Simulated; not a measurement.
An input meant for Ta2O2⁺ (charge 1, doublet).

```yaml
crystal:
  periodic: [false, false, false]
  atoms:
    - {symbol: Ta, position_ang: [-0.357135, 1.141558, 0.264788]}
    - {symbol: Ta, position_ang: [0.300761, -1.139631, 0.334187]}
    - {symbol: O, position_ang: [-1.280207, -0.382032, -0.421398]}
    - {symbol: O, position_ang: [1.336581, 0.380116, -0.177587]}
basis:
  gaussian: {orbitals: def2-TZVP, final_grid: {core_spheres: 8, valence_spheres: 7, degree: 23}}
total_charge: -2
magnetization: {spin_polarized: true, initial_magnetization: 0}
hamiltonian: {xc: {name: CAM-B3LYP}, dispersion: d3bj}
scf: {lower_state_search: full}
output: {forces: true}
```

```sh
$ dft run in.yaml --threads 4 --pin off --events-out ev --progress --plain --max-ram 3916MiB
```

It prints (some lines left out):

```
Functional definition: CAM-B3LYP
1024 factors; their error is unknown
220 factors; integrals over basis functions are off by at most 1.5e-5 eV
mean field evaluation 1: about -7183.0378 eV, gradient 3.6e1 eV
mean field evaluation 2: about -7174.5675 eV, gradient 6.1e1 eV
mean field evaluation 4: about -7190.6041 eV, gradient 6.2e0 eV
mean field evaluation 8: about -7190.7824 eV, gradient 2.0e-1 eV
mean field evaluation 16: about -7190.7894 eV, gradient 5.9e-3 eV
mean field evaluation 32: about -7190.8802 eV, gradient 6.2e-1 eV
mean field evaluation 64: about -7094.1019 eV, gradient 6.1e2 eV
mean field evaluation 96: about -7190.5676 eV, gradient 3.4e0 eV
mean field evaluation 128: about -7189.1372 eV, gradient 5.3e0 eV
mean field evaluation 160: about -7190.8557 eV, gradient 1.6e0 eV
mean field evaluation 192: about -7099.9446 eV, gradient 6.2e2 eV
mean field evaluation 224: about -7184.2274 eV, gradient 2.5e1 eV
mean field evaluation 256: about -7190.8113 eV, gradient 3.8e0 eV
a density is far from that of the atoms, so the factors are made again for it
1188 factors; integrals over basis functions are off by at most 5.9e-4 eV
233 factors; integrals over basis functions are off by at most 1.4e-5 eV
mean field -7191.09227966 eV, -264.2677669802 hartree, gradient 4.0e-6 eV, S^2 0.820595; 0 other end points of the search recorded, 0 dependent functions left out
reference -7191.09235322 eV, -264.2677696835 hartree; 22, 22 occupied and 120, 120 virtual orbitals, 1188 factors
Total energy: -7191.19507997 eV, -264.2715448218 hartree
Atom 0 at    -0.357135     1.141558     0.264788 Å, force    -0.799225     2.714008     0.094606 eV/Å
Atom 1 at     0.300761    -1.139631     0.334187 Å, force     0.765983    -2.711980     0.259284 eV/Å
Atom 2 at    -1.280207    -0.382032    -0.421398 Å, force    -2.463910    -0.723343    -0.408130 eV/Å
Atom 3 at     1.336581     0.380116    -0.177587 Å, force     2.497152     0.721316     0.054240 eV/Å
Dipole moment:     0.036865    -0.001288    -0.391642 e Å
```

In this input the charge is far from what the species holds (-2 typed, 1 meant). The calculation finished and met its thresholds. The result belongs to that input, not to the species as meant.

In the def2 sets Ta takes a core potential; there is no spin–orbit coupling. A multiply charged anion in the gas phase is held together partly by the finite basis. The highest occupied level of an anion often lies above zero with these methods, and sets without diffuse functions describe the outer electron poorly. The unrestricted singlet has broken spin symmetry (⟨S²⟩ up to 0.82).

The run behind this (4 atoms in its input) took 30 s on 4 threads of AMD EPYC 7B13. The host was shared, and the program was a development build.
